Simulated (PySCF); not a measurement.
Job file and geometry (Å, from GFN2-xTB) of an NMR shielding run on `C(B)BOB(C)C`, C$_{3}$H$_{11}$B$_{3}$O, GIAO PBE0/pcSseg-1 NMR shielding, non-relativistic, gas phase (PySCF); density fitting, a coarse starting grid and PySCF grid level 2 are the driver's defaults:

```
$ OMP_NUM_THREADS=1 python probes_run.py task.json out

{"job": {"kind": "nmr", "xc": "PBE0", "basis": "pcSseg-1"}, "charge": 0, "multiplicity": 1}
B      2.466722     1.619440    -0.421625
C      2.394475     0.116237    -0.023606
B      1.154736    -0.000898     1.001480
O     -0.043819    -0.229213     0.556419
B     -1.215906    -0.447350     0.017753
C     -1.734415    -1.945619    -0.194044
C     -2.126231     0.790201    -0.426249
H      1.872372     2.015514    -1.350148
H      3.079793     2.374275     0.230761
H      2.194540    -0.532185    -0.875517
H      3.292431    -0.228572     0.484948
H      1.323133     0.125470     2.163792
H     -2.145099    -2.088385    -1.190577
H     -2.535662    -2.171680     0.507148
H     -0.950344    -2.683070    -0.041602
H     -3.187131     0.596626    -0.294616
H     -1.875645     1.699187     0.115059
H     -1.972710     0.996339    -1.484363
```

Task: Write the output of this run.

Result: 
```
coarse grid: 14424 points
cycle   1  E = -270.2608562421  dE =  5.602e-01  |g| = 7.314e-01  |ddm| = 3.472e+00
cycle   2  E = -270.1677258399  dE =  9.313e-02  |g| = 1.021e+00  |ddm| = 1.120e+00
cycle   3  E = -270.3708833401  dE = -2.032e-01  |g| = 1.527e-01  |ddm| = 6.918e-01
cycle   4  E = -270.3754811455  dE = -4.598e-03  |g| = 2.801e-02  |ddm| = 1.075e-01
cycle   5  E = -270.3756656277  dE = -1.845e-04  |g| = 5.287e-03  |ddm| = 2.391e-02
cycle   6  E = -270.3756732525  dE = -7.625e-06  |g| = 1.558e-03  |ddm| = 6.434e-03
final grid: 137552 points
cycle   7  E = -270.4238766620  dE = -4.981e-05  |g| = 1.213e-02  |ddm| = 2.520e-02
cycle   8  E = -270.4238478381  dE =  2.882e-05  |g| = 1.764e-02  |ddm| = 1.771e-02
cycle   9  E = -270.4239078936  dE = -6.006e-05  |g| = 1.811e-03  |ddm| = 1.001e-02
cycle  10  E = -270.4239086281  dE = -7.345e-07  |g| = 2.140e-04  |ddm| = 1.532e-03
cycle  11  E = -270.4239086362  dE = -8.050e-09  |g| = 7.036e-05  |ddm| = 1.845e-04
cycle  12  E = -270.4239086375  dE = -1.353e-09  |g| = 1.530e-05  |ddm| = 7.352e-05
cycle  13  E = -270.4239086376  dE = -4.911e-11  |g| = 4.119e-06  |ddm| = 1.517e-05
converged SCF energy = -270.4239086376

GIAO shielding tensors (ppm)
atom      isotropic    diamagn.    paramagn.     s11        s22        s33       span
  0 B       13.712     192.770    -179.057    -66.581    -27.293    135.010    201.591
  1 C      135.990     257.742    -121.752     62.519    146.100    199.351    136.832
  2 B       60.333     196.674    -136.342     13.565     61.513    105.920     92.355
  3 O        6.403     392.193    -385.791   -116.500     37.995     97.713    214.213
  4 B       53.159     192.999    -139.840     -3.599     60.430    102.645    106.245
  5 C      177.732     253.768     -76.037    164.892    172.565    195.739     30.847
  6 C      177.691     254.519     -76.828    166.574    171.515    194.984     28.409
  7 H       23.803      30.777      -6.974     15.569     26.624     29.217     13.648
  8 H       23.645      29.712      -6.067     16.052     26.955     27.927     11.875
  9 H       29.076      34.540      -5.463     26.790     28.186     32.253      5.462
 10 H       28.685      30.017      -1.332     26.147     28.235     31.672      5.525
 11 H       26.122      31.171      -5.049     24.401     25.628     28.337      3.937
 12 H       30.976      30.733       0.243     27.524     29.506     35.898      8.375
 13 H       31.053      29.552       1.501     27.630     28.848     36.681      9.052
 14 H       31.450      32.137      -0.687     27.462     29.618     37.270      9.808
 15 H       31.071      30.273       0.798     27.162     29.834     36.216      9.053
 16 H       31.606      32.709      -1.103     27.620     29.794     37.405      9.785
 17 H       31.117      31.915      -0.798     28.248     28.614     36.491      8.243
```

Size and cost of the density-fitted run: 174 basis functions, 56 s wall time on 1 thread of an Arm Neoverse N1, shared host; peak memory 0.78 GiB.
